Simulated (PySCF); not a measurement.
Ga(H)(F)2(HOMe) (CH5F2GaO), SMILES CO.[F][GaH][F] (of its parts, which are bonded in the computed structure), neutral, multiplicity 1. Atoms are numbered in the order given.

```xyz
10

Ga     0.3993    -0.5489     0.2921
H      1.2561    -1.7383    -0.1975
F      1.1071     0.8340     1.1621
F     -1.3032    -0.7411     0.7246
C     -1.2834     1.0491    -1.6881
O      0.0416     0.8454    -1.1936
H     -2.0113     1.0690    -0.8654
H     -1.5130     0.2032    -2.3471
H     -1.3182     1.9781    -2.2740
H      0.3408     1.6114    -0.6736
```
Charge 0, spin multiplicity 1.

Geometry optimised at PBE0-D3(BJ)/def2-SVP. The structure was generated by enumeration; whether it is a known compound was not checked.

Two levels are set side by side: PBE/pcSseg-1 (PySCF) and KT2/pcSseg-1 (PySCF). GIAO shifts against CFCl3 (¹⁹F), H2O (¹⁷O), TMS (¹H), TMS (¹³C) at the same level; non-relativistic, no solvent, atoms listed together averaged. Differences are taken from unrounded values.

| quantity | KT2 | PBE | PBE minus KT2 |
|---|---|---|---|
| δ(¹H) of H2 (ppm) | 5.16 | 5.21 | 0.04 |
| δ(¹³C) of C5 (ppm) | 56.1 | 56.6 | 0.5 |
| δ(¹⁷O) of O6 (ppm) | 41.5 | 45.9 | 4.4 |
| δ(¹H) of H10 (ppm) | 2.27 | 2.30 | 0.03 |

Rough cost on one machine, each run with all the roots and properties that it gave: KT2 against PBE within a factor of 2.
